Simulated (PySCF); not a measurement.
Run record for `C=C1C=C1CCC`: PBE/cc-pVDZ, IEF-PCM chloroform, energy threshold 1e-06 Eh, fitting basis def2-qzvpp-jkfit, TDA, 6 singlets.

Method: TDA PBE/cc-pVDZ, vertical, IEF-PCM chloroform (non-equilibrium linear response), core orbitals frozen in the response (PySCF 2.14.0, density-fitted response routines). Geometry: GFN2-xTB. The input is one job of a driver script: a line of settings, then coordinates in Å.

Command:
```bash
OMP_NUM_THREADS=1 python probes_run.py task.json out
```

Input:
```
{"job": {"kind": "uv", "xc": "PBE", "basis": "cc-pVDZ", "solvent": "chloroform", "nstates": 6, "ntriplets": 2, "tda": true, "scf": {"conv": 1e-06, "aux": "def2-qzvpp-jkfit"}}, "charge": 0, "multiplicity": 1}
C      3.472147     0.728791    -0.131682
C      2.385974     0.001774    -0.030723
C      1.688891    -1.263633     0.085208
C      0.946646    -0.163339     0.053314
C     -0.373749     0.472648     0.080598
C     -1.512795    -0.540953     0.204173
C     -2.868728     0.151931     0.231060
H      4.450479     0.279767    -0.153376
H      3.426305     1.802587    -0.197360
H      1.747454    -2.323019     0.149855
H     -0.403925     1.176205     0.919848
H     -0.494026     1.063809    -0.833864
H     -1.469180    -1.233593    -0.639155
H     -1.377579    -1.121801     1.119075
H     -2.931261     0.834354     1.076227
H     -3.022633     0.723049    -0.682150
H     -3.671020    -0.576547     0.318878
```

Question: What does the run print?

Answer: 
```
final grid: 132176 points
cycle   1  E = -272.1806604802  dE =  7.922e-01  |g| = 6.080e-01  |ddm| = 8.386e+00
cycle   2  E = -272.0692580072  dE =  1.114e-01  |g| = 8.742e-01  |ddm| = 2.897e+00
cycle   3  E = -272.2833988464  dE = -2.141e-01  |g| = 1.493e-01  |ddm| = 1.628e+00
cycle   4  E = -272.2894629686  dE = -6.064e-03  |g| = 3.805e-02  |ddm| = 3.099e-01
cycle   5  E = -272.2898123884  dE = -3.494e-04  |g| = 1.664e-02  |ddm| = 7.985e-02
cycle   6  E = -272.2898806037  dE = -6.822e-05  |g| = 2.918e-03  |ddm| = 2.781e-02
cycle   7  E = -272.2898819719  dE = -1.368e-06  |g| = 1.847e-03  |ddm| = 6.442e-03
cycle   8  E = -272.2898828618  dE = -8.899e-07  |g| = 3.485e-04  |ddm| = 3.191e-03
converged SCF energy = -272.2898828618

Static polarisability (au): isotropic 92.510, principal 56.692 92.842 127.996

Singlet excitations
state   eV       nm        f      main configurations
  1   4.3585    284.5   0.03396   H->L 0.94
  2   5.8466    212.1   0.00108   H-1->L 0.97
  3   5.9071    209.9   0.00059   H->L+2 0.97
  4   6.7903    182.6   0.00683   H->L+3 0.99
  5   6.9645    178.0   0.00230   H->L+4 0.98
  6   7.0421    176.1   0.01861   H->L+5 0.93

Triplet excitations (Tamm-Dancoff, eV): 3.3754 4.9386
```

H and L stand for HOMO and LUMO; the number after each pair is its weight.

Question: How does the lowest singlet excitation compare with the HOMO–LUMO gap?

Answer: HOMO -4.75 eV and LUMO -0.92 eV give a gap of 3.83 eV; S1 at 4.36 eV lies 0.53 eV above it.

Question: Give the mean polarisability as a volume in Å³, and the ratio of the largest to the smallest principal value.

Answer: 92.510 au × 0.148185 = 13.71 Å³; 127.996/56.692 = 2.26.

In short: SCF converged in 8 cycles with 148 basis and 705 fitting functions; HOMO -4.75 eV, LUMO -0.92 eV; lowest singlet 4.36 eV; lowest triplet 3.38 eV (Tamm–Dancoff); mean polarisability 92.5 au.

Geometry: GFN2-xTB, one conformer.

Cost: about 40 s of CPU time on one thread; the machine was shared, so the figure is rough.

The values belong to the conformer `[CH2:1]=[C:2]1[CH:3]=[C:4]1[CH2:5][CH2:6][CH3:7]`: C3–C4–C5–C6 0°, C4–C5–C6–C7 180°.
